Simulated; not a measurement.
Nd2+, configuration [Xe] 4f4 (the NIST ground configuration). All-electron calculation, Dirac Kohn-Sham, BLYP, spin-unpolarised, spherical densities, finite nucleus; open shells fill j = l - 1/2 first; Fermi nuclear charge, rms radius 4.9123 fm. Program: a radial shooting solver on a logarithmic mesh with Libxc functionals.

Radial electron density D(r) = 4 pi r^2 rho(r):

```
   r/bohr * D(r) (the largest magnitude, 104, reaches the edge; | marks zero)
0.0008361 |*
 0.001106 | *
 0.001464 |  *
 0.001937 |    *
 0.002563 |       *
 0.003391 |          *
 0.004486 |                *
 0.005936 |                      *
 0.007854 |                             *
  0.01039 |                                    *
  0.01375 |                                         *
  0.01819 |                                         *
  0.02407 |                                       *
  0.03185 |                                    *
  0.04214 |                                        *
  0.05576 |                                                 *
  0.07378 |                                                      *
  0.09761 |                                                *
   0.1292 |                                        *
   0.1709 |                                            *
   0.2261 |                                              *
   0.2992 |                              *
   0.3958 |                 *
   0.5238 |                    *
    0.693 |                 *
   0.9169 |         *
    1.213 |     *
    1.605 |   *
    2.124 | *
     2.81 *
    3.718 *
     4.92 *
```

D(r) has 4 maxima, at r = 0.0165, 0.0726, 0.204, 0.567 bohr, and minima at 0.0318, 0.134, 0.412 bohr, inside which lie 2.01, 11.16, 29.14 electrons.

Timing: the run behind this took 0.15 s of wall time on one thread (processor not recorded).
